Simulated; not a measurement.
Consider the ligand exchange at a Ga–C bond: `[CH3][GaH][CH2]Br` + `OCF` → `[CH3][GaH][O]CF` + `CBr`.

Isolated molecules relaxed with PBE0-D4/def2-TZVP; ΔE leaves out vibrations. CCSD(T)/CBS adds triple-zeta CCSD(T) − MP2 to the extrapolated MP2 energy (def2 sets, frozen cores). DFT in def2-TZVPP. For Br, Ga outer-core shells are correlated without core-valence functions, which leaves a few kJ/mol of doubt a bond. Scalar relativity is left out up to krypton. Each species was taken in one conformer, which may not be the lowest. Close contacts that the SMILES don't draw, and that count in the energies: Br···Ga 2.83 Å in `[CH3][GaH][CH2]Br`.

```
             level  ΔE (kJ/mol)  difference from CCSD(T)/CBS
           PBE0-D4        -75.7                         -0.5
           ωB97X-V        -85.8                        -10.6
           ωB97M-V        -80.8                         -5.6
            r2SCAN        -82.1                         -6.9
     HF/def2-TZVPP        -96.1                        -20.9
SCS-MP2/def2-TZVPP        -84.6                         -9.4
   CCSD/def2-TZVPP        -81.9                         -6.7
CCSD(T)/def2-TZVPP        -79.9                         -4.7
     HF/def2-QZVPP        -97.2                        -22.0
SCS-MP2/def2-QZVPP        -82.7                         -7.5
       CCSD(T)/CBS        -75.2                            0
```

Largest T1 diagnostic among the species: 0.013.

In def2-TZVPP, CCSD(T) changes the Hartree–Fock value by +16.1 kJ/mol (the triples alone add +1.9 kJ/mol) and MP2 changes it by +16.4 kJ/mol.

CCSD(T)/CBS has its own doubt, a few kJ/mol and more with outer-core shells, so smaller differences from it don't rank the levels.

Wall-clock times of runs on species here (5 to 11 atoms): PBE0-D4/def2-TZVPP single point (4 runs), 0.9 to 4.7 s each on 2 to 4 threads; wB97X-V/def2-TZVPP single point (4 runs), 2.6 to 12 s each on 2 to 4 threads; PBE0-D4/def2-TZVP vibrational analysis (2 runs), 24 to 26 s each on 2 threads; CCSD(T)/def2-TZVPP single point (4 runs), 6 s to 5.3 min each on 2 to 4 threads. The processor was Arm Neoverse V1 (where recorded). Some hosts were shared, and the program was a development build.
